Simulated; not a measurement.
Program: an electronic-structure code.

Input file:

```yaml
crystal:
  periodic: [false, false, false]
  atoms:
    - { symbol: C, position_ang: [-0.707328, 1.11614, -0.388187] }
    - { symbol: C, position_ang: [-0.979653, -0.376719, -0.618924] }
    - { symbol: "N", position_ang: [-2.052011, -0.678017, -1.313032] }
    - { symbol: S, position_ang: [0.12702, -1.61215, 0.041134] }
    - { symbol: Si, position_ang: [1.655482, -0.479735, 1.002781] }
    - { symbol: H, position_ang: [-0.701931, 1.361606, 0.683649] }
    - { symbol: H, position_ang: [-1.502783, 1.691928, -0.876588] }
    - { symbol: H, position_ang: [0.259701, 1.419138, -0.814963] }
    - { symbol: H, position_ang: [-2.086114, -1.747606, -1.375928] }
    - { symbol: H, position_ang: [2.364504, 0.367602, 0.07135] }
    - { symbol: H, position_ang: [1.131789, 0.336736, 2.07381] }
    - { symbol: H, position_ang: [2.568324, -1.454223, 1.548898] }
basis:
  gaussian: { orbitals: STO-3G }
hamiltonian:
  xc: pbe0
  dispersion: d4
md:
  timestep: 50.0
  n_steps: 25
  ensemble: nvt_nose_hoover
  temperature: 300.0
  initial_velocities: maxwell_boltzmann
  seed: 604525
  masses: [{ species: H, mass: 2.014 }]
scf:
  lower_state_search: "off"
```

Run as:

```bash
$ dft run input.yaml --threads 1 --pin off --max-ram 2048MiB --backend cpu --events-out ev --progress --plain --runs-dir out
```

Question: What happens when this is run, and what is wrong with the input?

Answer: The time step is many times too long. The program accepted the input, but its numbers aren't properties of this system. The run was cut off at its time limit.

```
md step     0: t =     0.00 fs  T =   300.0 K  F+E_penalty+E_count = -22124.01812902 eV  E_kin = 0.387780 eV  conserved = -22123.63034903 eV  (14 SCF iters)
[... lines left out ...]
Error: SIGTERM received: run cancelled behind 254 evaluations of the mean field
```

Cost: the PBE0-D4/STO-3G dynamics run behind this (12 atoms in its input) was stopped at its time limit after 90 s of wall time on one thread of Arm Neoverse V2, with a peak memory of 0.11 GiB. The host was shared, and the program was a development build.
